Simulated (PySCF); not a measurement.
Someone meant to run CASSCF(2,3)/STO-3G run with PySCF on C3H5Cl3Si (SMILES C=CC[Si](Cl)(Cl)Cl), singlet, at a GFN2-xTB geometry.

Input for PySCF:
```python
from pyscf import gto, scf, mcscf
import numpy

mol = gto.M(
    atom='''
C     2.90839148   -1.38196304   -1.04683189
C     1.66265164   -1.15475442   -1.41741205
C     0.99234282    0.18155651   -1.33766547
Si   -0.30640774    0.25100665    0.06709724
Cl   -1.16881377    2.08209375    0.10092560
Cl   -1.73373157   -1.14623921   -0.24100298
Cl    0.59222850   -0.10160387    1.84069826
H     3.53806628   -0.59539237   -0.66450695
H     3.35261711   -2.35964728   -1.11322308
H     1.04635966   -1.96010439   -1.79270604
H     1.74456579    0.95558164   -1.17767604
H     0.50316983    0.39417347   -2.29034787
''',
    basis='sto-3g',
    verbose=4,
)

mf = scf.RHF(mol)
mf.kernel()
mc = mcscf.CASSCF(mf, 57, 2)
mc.fix_spin_(ss=0.0)
mc.kernel()
occ = numpy.linalg.eigvalsh(mc.fcisolver.make_rdm1(mc.ci, mc.ncas, mc.nelecas))[::-1]
ss = mc.fcisolver.spin_square(mc.ci, mc.ncas, mc.nelecas)[0]
print('natural occupations', occ.round(4), ' <S^2>', round(ss, 4))
```

Output, abridged:

```

******** <class 'pyscf.scf.hf.RHF'> ********
method = RHF
initial guess = minao
damping factor = 0
level_shift factor = 0
DIIS = <class 'pyscf.scf.diis.CDIIS'>
diis_start_cycle = 1
diis_space = 8
diis_damp = 0
SCF conv_tol = 1e-09
SCF conv_tol_grad = None
SCF max_cycles = 50
direct_scf = True
direct_scf_tol = 1e-13
Set gradient conv threshold to 3.16228e-05
Initial guess from minao.
init E= -1764.73059849492
  HOMO = -0.255396366174424  LUMO = 0.0719839381465183  gap/eV = 8.90847
cycle= 1 E= -1764.51312920219  delta_E= 0.217  |g|= 0.43  |ddm|= 4.28
  HOMO = -0.343845142518759  LUMO = 0.181863337348011  gap/eV = 14.30526
cycle= 2 E= -1764.60399397046  delta_E= -0.0909  |g|= 0.112  |ddm|= 1.08
  HOMO = -0.3294975183985  LUMO = 0.241803086589977  gap/eV = 15.54588
cycle= 3 E= -1764.60894704076  delta_E= -0.00495  |g|= 0.0287  |ddm|= 0.216
  HOMO = -0.329397258199024  LUMO = 0.241995287703189  gap/eV = 15.54838
cycle= 4 E= -1764.60941481202  delta_E= -0.000468  |g|= 0.0106  |ddm|= 0.081
  HOMO = -0.329108716844396  LUMO = 0.241669514560675  gap/eV = 15.53167
cycle= 5 E= -1764.60945898313  delta_E= -4.42e-05  |g|= 0.00161  |ddm|= 0.0197
  HOMO = -0.329045523255959  LUMO = 0.241531151752914  gap/eV = 15.52618
cycle= 6 E= -1764.6094610597  delta_E= -2.08e-06  |g|= 0.000338  |ddm|= 0.00579
  HOMO = -0.329004643411575  LUMO = 0.241546011003372  gap/eV = 15.52547
cycle= 7 E= -1764.60946115423  delta_E= -9.45e-08  |g|= 0.000104  |ddm|= 0.00122
  HOMO = -0.328988076523989  LUMO = 0.241542995240912  gap/eV = 15.52494
cycle= 8 E= -1764.60946116087  delta_E= -6.65e-09  |g|= 2.88e-05  |ddm|= 0.00028
  HOMO = -0.328988363175414  LUMO = 0.241535141825157  gap/eV = 15.52474
cycle= 9 E= -1764.60946116148  delta_E= -6.11e-10  |g|= 6.48e-06  |ddm|= 9.01e-05
  HOMO = -0.328987712367757  LUMO = 0.241535351126069  gap/eV = 15.52472
Extra cycle  E= -1764.6094611615  delta_E= -1.55e-11  |g|= 2.41e-06  |ddm|= 1.1e-05
converged SCF energy = -1764.6094611615
Traceback (most recent call last):
  File "input.py", line 27, in <module>
  File "site-packages/pyscf/mcscf/mc1step.py", line 870, in kernel
  File "site-packages/pyscf/mcscf/casci.py", line 878, in check_sanity
AssertionError
```

Problem. Find the mistake and give the fix.

Solution. The active space reaches past the basis. The run stops with an error: `AssertionError`. Mend: 3 orbitals.
```diff
 mf.kernel()
-mc = mcscf.CASSCF(mf, 57, 2)
+mc = mcscf.CASSCF(mf, 3, 2)
 mc.fix_spin_(ss=0.0)
```
The mended run converges to -1764.65065 Eh.
